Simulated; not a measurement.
All-electron atom: Am53+ in [Kr] 4d6 (the NIST ground configuration).

All-electron calculation, Dirac Kohn-Sham, PBE, spin-unpolarised, spherical densities, finite nucleus; open shells are shared between the two j in proportion to 2j + 1; Fermi nuclear charge, rms radius 5.9048 fm. Program: a radial shooting solver on a logarithmic mesh with Libxc functionals.

Energy parts (eV):
| part | energy |
|---|---|
| total | -773700.91 |
| kinetic | 976149.64 |
| electron-nucleus | -1893856.84 |
| Hartree | 154712.96 |
| exchange-correlation | -10706.66 |

Orbitals (lengths in bohr, moments of r in powers of bohr):
orbital  occ.  eigenvalue (eV)      <r>
1s1/2       2        -127849.2  0.01302
2s1/2       2        -26416.10  0.05378
2p1/2       2        -25627.81  0.04331
2p3/2       4        -21131.11  0.05394
3s1/2       2        -8726.488   0.1390
3p1/2       2        -8369.440   0.1301
3p3/2       4        -7300.139   0.1484
3d3/2       4        -6742.957   0.1276
3d5/2       6        -6528.579   0.1329
4s1/2       2        -3966.709   0.2825
4p1/2       2        -3805.607   0.2776
4p3/2       4        -3459.447   0.3053
4d3/2     2.4        -3211.807   0.2925
4d5/2     3.6        -3142.464   0.2999

The highest occupied level is 4d5/2 at -3142.5 eV. For comparison, the ionisation energy in NIST's Atomic Spectra Database is 3178 eV (theoretical). In exact Kohn-Sham theory the highest level is minus the ionisation energy; the functional's error, spin-orbit coupling or QED terms that a run lacks, the filling of open shells and the uncertainty of a tabulated value can all part the two. The density falls to 0.001 e/bohr^3 at r = 0.83 bohr. The electron density at the nucleus is 7.88e+06 e/bohr^3. Summed over all electrons, <r^2> = 1.797 bohr^2, which gives a Langevin (diamagnetic) susceptibility term of -1.42 x 10^-6 cm^3/mol.

Beside tabulated values, note that spin-unpolarised runs miss the spin-polarisation part of the exchange energy of open shells.

The calculation behind this took 0.1 s on one thread (processor not recorded).
